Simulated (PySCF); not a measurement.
carbon atom (C), triplet; PySCF with PBE0/6-31+G*, IEF-PCM(water).

Starting point, a job that works:

Input for PySCF:
```python
from pyscf import gto, scf, dft, solvent

mol = gto.Mole()
mol.atom = '''
    C     0.000000    0.000000    0.000000
'''
mol.basis = '6-31+g*'
mol.charge = 0
mol.spin = 2
mol.verbose = 4
mol.build()

mf = dft.UKS(mol)
mf.xc = 'pbe0'
mf = mf.PCM()
mf.with_solvent.method = 'IEF-PCM'
mf.with_solvent.eps = 78.3553
mf.kernel()
```

It converges to -37.79804 Eh.

Edit:
```diff
 mf.with_solvent.method = 'IEF-PCM'
-mf.with_solvent.eps = 78.3553
+mf.with_solvent.eps = 1.78
 mf.kernel()
```

Q: Predict the outcome of the edited job.

A: The optical dielectric constant of water was typed for the static one. The run ends without an error, but with the wrong result: -37.79731 Eh against -37.79804 Eh for the correct input (0.456 kcal/mol).

Edit:
```diff
 mf.xc = 'pbe0'
-mf = mf.PCM()
-mf.with_solvent.method = 'IEF-PCM'
-mf.with_solvent.eps = 78.3553
+mf.PCM()
 mf.kernel()
```

Q: Predict the outcome of the edited job.

A: mf.PCM() returns a new object, which wasn't kept. The run ends without an error, but with the wrong result: -37.79696 Eh against -37.79804 Eh for the correct input (0.68 kcal/mol).

Edit:
```diff
 mf = mf.PCM()
-mf.with_solvent.method = 'IEF-PCM'
+mf.with_solvent.method = 'IEFPCM-SMD'
 mf.with_solvent.eps = 78.3553
```

Q: What does the program do after this edit?

A: The model's name is misspelt. The program stops before any SCF cycle: `RuntimeError: Unknown implicit solvent model: IEFPCM-SMD`.
